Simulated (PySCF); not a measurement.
C4H5 (SMILES [CH]=CC=C), doublet (typed; the unrestricted solution is spin-contaminated), at a GFN2-xTB geometry; MP2/3-21G (PySCF).

A correct input:

Input for PySCF:
```python
from pyscf import gto, scf, mp

mol = gto.M(
    atom='''
C    -1.45006822   -1.07167082   -0.63158736
C    -0.25920185   -0.56808578   -0.50436756
C     0.13180099    0.47529935    0.45030056
C     1.36582743    0.95156397    0.53475037
H    -2.41592108   -0.96137587   -0.19544851
H     0.55153888   -0.91673113   -1.13669287
H    -0.65429776    0.84357236    1.09483111
H     2.15903411    0.59378581   -0.10123445
H     1.62949575    1.71810851    1.24396860
''',
    basis='3-21g',
    spin=1,
    verbose=4,
)

mf = scf.UHF(mol)
mf.kernel()

pt = mp.MP2(mf)
pt.kernel()
print('E(MP2) = %.10f' % pt.e_tot)
```

It converges to -153.72850 Eh.

Edit:
```diff
 mf = scf.UHF(mol)
-mf.kernel()
```

Problem. Predict the outcome of the edited job.

Solution. The SCF wasn't run ahead of the correlated step. The program accepts it and gives the same energy as the correct input, -153.72850 Eh, so here the slip does no harm.

Edit:
```diff
-H     0.55153888   -0.91673113   -1.13669287
+Hh     0.55153888   -0.91673113   -1.13669287
```

Problem. What does the program do after this edit?

Solution. The element symbol of atom 6 was typed as Hh. The program stops before any SCF cycle: `RuntimeError: Unsupported atom symbol HH`.

Edit:
```diff
 mf = scf.UHF(mol)
-mf.kernel()
+mf.kernel
+print('E =', mf.e_tot)
```

Problem. What does the program do after this edit?

Solution. mf.kernel was named but not called. The script prints E = 0, as no SCF has run by then; the correlated step runs the SCF itself and ends at -153.72850 Eh, so the printed SCF energy alone is wrong.

Edit:
```diff
     basis='3-21g',
-    spin=1,
+    spin=3,
 )
```

Problem. Predict the outcome of the edited job.

Solution. The spin was typed as 3, another state of the same parity. The run ends without an error, but with the wrong result: -153.61601 Eh against -153.72850 Eh for the correct input (70.6 kcal/mol). Signs: electrons (alpha, beta) 16, 13 in place of 15, 14; <S^2> 3.77 in place of 1.29; MP2 correlation energy -0.3087 Eh in place of -0.3040 Eh.
